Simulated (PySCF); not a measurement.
# Name the molecule from its bond curve

A diatomic of charge 0 contains At. Its triplet curve at PBE0 in a triple-zeta basis (scalar-relativistic core potentials, PySCF), in eV from the separated fragments:

```
R (Å)  E (eV)
1.790  -0.726
1.874  -1.347
1.957  -1.674
2.019  -1.783
2.082  -1.808
2.144  -1.771
2.228  -1.654
2.332  -1.443
2.457  -1.153
2.623  -0.801
```

The fit gives ωe = 586 cm⁻¹ and the rotational constant Bₑ = 0.2989 cm⁻¹.

Task: Which atom is the partner?

Result: The minimum lies at 2.073 Å, so the reduced mass is 16.8576 u Å² cm⁻¹/(Bₑ·Re²) = 13.12 u. With At at 209.99 u the partner weighs about 14.0 u: N. The molecule is AtN.

Spin–orbit coupling is left out, which matters for elements this heavy, above all for dissociation energies. The state is the lowest determinant that a PBE0 search found; another state may lie lower at other levels.
